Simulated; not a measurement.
The gradient vanishes at this geometry of AlBH6.

```xyz
8

Al    -0.2748     0.0000    -1.0254
B      0.2330     0.0000     0.9653
H      1.1754     0.0000     0.0994
H     -0.4843     1.3845    -1.7773
H     -0.4843    -1.3845    -1.7773
H     -0.4347     1.0100     0.7265
H      0.7043     0.0000     2.0625
H     -0.4347    -1.0100     0.7265
```
Charge 0, spin multiplicity 1.

Q: A frequency calculation with PBE/def2-TZVP, restricted follows. What does it show?

A: First-order saddle, 287i cm⁻¹. Vibrational wavenumbers (cm⁻¹): 287i, 330, 478, 559, 598, 647, 793, 1051, 1090, 1148, 1231, 1298 (the lowest ones). The lowest imaginary mode moves mainly H8, H6, H7, H4, H5. Stepping along it and relaxing lowers the energy by 3.61 kcal/mol: no bond breaks, the BH4 group turns so that H6 joins H3 in bridging Al and B, and the end is three-dimensional, 9 bonds (1 Al with 5 neighbours, 1 B with 5 neighbours, 2 H with 2 neighbours), and the point group is then C2v (minimum).
